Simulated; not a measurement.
All-electron atom: Hf II in [Xe] 4f14 5d0.75 6s2 6d0.25 (fractional occupations, a model configuration). Calculated with a radial shooting solver on a logarithmic mesh with Libxc functionals: Dirac Kohn-Sham, PBE, spin-unpolarised, spherical densities, finite nucleus; open shells fill j = l - 1/2 first; Fermi nuclear charge, rms radius 5.347 fm.

X-ray form factor f0, the Fourier transform of the density (f0(0) = 71):

| sin(theta)/lambda (1/angstrom) | f0 (electrons) |
|---|---|
| 0.05 | 69.863 |
| 0.1 | 67.299 |
| 0.15 | 64.113 |
| 0.2 | 60.730 |
| 0.25 | 57.340 |
| 0.3 | 54.004 |
| 0.4 | 47.697 |
| 0.5 | 42.150 |
| 0.6 | 37.430 |
| 0.8 | 29.974 |
| 1 | 24.510 |
| 1.25 | 19.889 |
| 1.5 | 17.011 |
| 2 | 13.474 |

Timing: the calculation behind this took 0.21 s (wall time) on one thread (processor not recorded).
